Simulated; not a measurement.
The same path of CH9GaOSi (13 atoms, charge 0, multiplicity 1) was run twice with different band settings. Lost on the way: Ga1–Si2, H5–O6. Made: Si2–H5.

The calculation used an electronic-structure code, RKS PBE0-D4/def2-SVP.

Relaxed end points:

```xyz
13
Properties=species:S:1:pos:R:3
Ga -1.002 -0.679 -0.163
Si 0.514 -2.302 0.794
H -1.332 -0.676 -1.706
H -2.040 0.016 0.815
H 0.903 0.999 0.621
O 0.433 0.912 -0.218
C 0.045 2.186 -0.711
H 1.432 -1.617 1.775
H -0.180 -3.382 1.569
H 1.409 -2.979 -0.200
H 0.928 2.825 -0.862
H -0.441 2.015 -1.680
H -0.670 2.682 -0.035
```

```xyz
13
Properties=species:S:1:pos:R:3
Ga -1.506 0.142 0.154
Si 0.976 -2.042 0.868
H -1.284 -0.814 -1.075
H -2.416 -0.044 1.402
H 0.278 -0.760 1.248
O -0.757 1.761 0.021
C 0.094 2.168 -1.002
H 1.923 -2.375 1.970
H -0.051 -3.112 0.718
H 1.708 -1.824 -0.412
H 1.118 2.340 -0.621
H 0.172 1.438 -1.833
H -0.255 3.123 -1.437
```

Common settings: movable images 5; climbing image yes; spring 5.0 eV/Å²; optimiser quadratic models (default); force threshold 0.03 eV/Å; iteration limit 60; end points relaxed.

| run | start path |
| --- | --- |
| 1 | through a guess of the saddle point |
| 2 | straight line |

Problem. What does each run give, and how far can it be trusted?

Solution. Run 1: converged after 40 iterations, highest image 1.323 eV above the first end. Neighbouring images differ by up to 1.3 eV, so the band resolves the path poorly. A vibrational analysis at the climbing image gives one clearly imaginary mode, 1269i cm⁻¹: a first-order saddle point.
Run 2: converged after 26 iterations, highest image 1.323 eV above the first end. Neighbouring images differ by up to 1.3 eV, so the band resolves the path poorly. Another band between the same ends (5 images) ends at a top of the same energy, where a vibrational analysis finds 1 clearly imaginary mode.
The orbitals stay closed-shell, which can raise the energy where a bond breaks towards radicals; this wasn't checked here.

Wall times: PBE0-D4/def2-SVP relaxation (2 runs, 13 atoms), 90 s to 2 min each; PBE0-D4/def2-SVP vibrational analysis, 3.1 min; PBE0-D4/def2-SVP path search (2 runs, 13 atoms), 7.6 to 11 min each. They ran on 4 threads of Arm Neoverse N1. Launch command: `dft run input.yaml --threads 4 --pin off --max-ram 5120MiB --backend cpu --events-out ev --progress --plain --runs-dir out`. This isn't a like-for-like benchmark. The hosts were shared, so the times are rough. The program was a development build.
